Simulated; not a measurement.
Breaking the Se1–H2 bond in hydrogen selenide (SMILES [SeH2]) (multiplicity 1 held, fragments rigid). Energies count from the point at 1.470 Å.
Geometry at that point (charge 0, multiplicity 1):
```json
[
 {"atom": "Se", "x (Å)": "0.0001", "y (Å)": "0.0571", "z (Å)": "0.0025"},
 {"atom": "H", "x (Å)": "-1.0525", "y (Å)": "-0.9689", "z (Å)": "-0.0382"},
 {"atom": "H", "x (Å)": "1.0502", "y (Å)": "-0.9711", "z (Å)": "-0.0464"}
]
```

R- and RO- levels are restricted; in cc, def2 and unpolarised 6-31G sets they are followed outwards from rest. Unrestricted levels (U-) break spin symmetry where that is lower. Levels need not reach the same state.

Cores are frozen in the correlated methods. Filled d and f shells under p-block atoms count as core.

Programs: an electronic-structure code (Gaussian orbitals). Each number belongs to the level named beside it.

Problem. One of these levels gives 5.512 eV for the energy at R = 4.705 Å. Which one is it?
A) U-HF/cc-pVTZ
B) R-B3LYP/cc-pVTZ
C) R-CCSD(T)/cc-pVTZ
D) U-r2SCAN/cc-pVTZ

Solution. B, R-B3LYP/cc-pVTZ. The others give 2.556 (U-HF/cc-pVTZ), 3.644 (U-r2SCAN/cc-pVTZ), 3.245 (R-CCSD(T)/cc-pVTZ). At this distance restricted CCSD(T) has broken down and falls below U-CCSD(T), so its value reflects a failure of the method and is not the bond's true energy.

Doubts at one or more of the structures used: a spin-contaminated determinant (U-HF/cc-pVTZ, U-r2SCAN/cc-pVTZ); a restricted determinant that unrestricted orbitals would lower (R-B3LYP/cc-pVTZ, R-CCSD(T)/cc-pVTZ); other coupled-cluster roots lie near (R-CCSD(T)/cc-pVTZ); T1 above 0.05 (R-CCSD(T)/cc-pVTZ).

The program is an electronic-structure code.
